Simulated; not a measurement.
Reaction (redistribution): `[OH][Ga]([F])[SH]` + `[SiH3][SiH2]CCl` → `[OH][Ga]([F])[Cl]` + `[SiH3][SiH2]CS`

Program: an electronic-structure code. Geometries: PBE0-D4/def2-TZVP. ΔE: electronic, gas phase. CCSD(T)/CBS adds triple-zeta CCSD(T) − MP2 to the extrapolated MP2 energy (def2 sets, frozen cores). DFT in def2-TZVPP. For Ga outer-core shells are correlated without core-valence functions, which leaves a few kJ/mol of doubt a bond. Scalar relativity is left out up to krypton. Each species was taken in one conformer, which may not be the lowest.

| level | ΔE (kJ/mol) |
| --- | --- |
| PBE0-D4 | -34.4 |
| ωB97M-V | -35.3 |
| HF/def2-TZVPP | -42.2 |
| MP2/def2-TZVPP | -39.3 |
| CCSD(T)/def2-TZVPP | -37.1 |
| HF/def2-QZVPP | -43.0 |
| HF/CBS(def2) | -43.1 |
| MP2/CBS(def2) | -35.9 |

(1) What does CCSD(T)/CBS give? (Best estimate.)

Largest T1 diagnostic among the species: 0.014.

Answers

(1) The program gave: -33.8 kJ/mol. The listed levels differ from it by -0.6, -1.5, -8.4, -5.5, -3.3, -9.2, -9.3, -2.1 kJ/mol.

From PBE to PBE0 (25 % exact exchange), in def2-TZVPP and without D4, ΔE moves by −4.0 kJ/mol.

CCSD(T)/CBS has its own doubt, a few kJ/mol and more with outer-core shells, so smaller differences from it don't rank the levels.

Wall times of runs on species here (5 to 12 atoms): PBE0-D4/def2-TZVPP single point (4 runs), 2 to 6 s each on 2 to 4 threads; PBE0-D4/def2-TZVP vibrational analysis, 88 s on 2 threads. They ran on various AMD EPYC, Arm Neoverse and Intel Xeon processors (where recorded). Some hosts were shared, and the program was a development build.
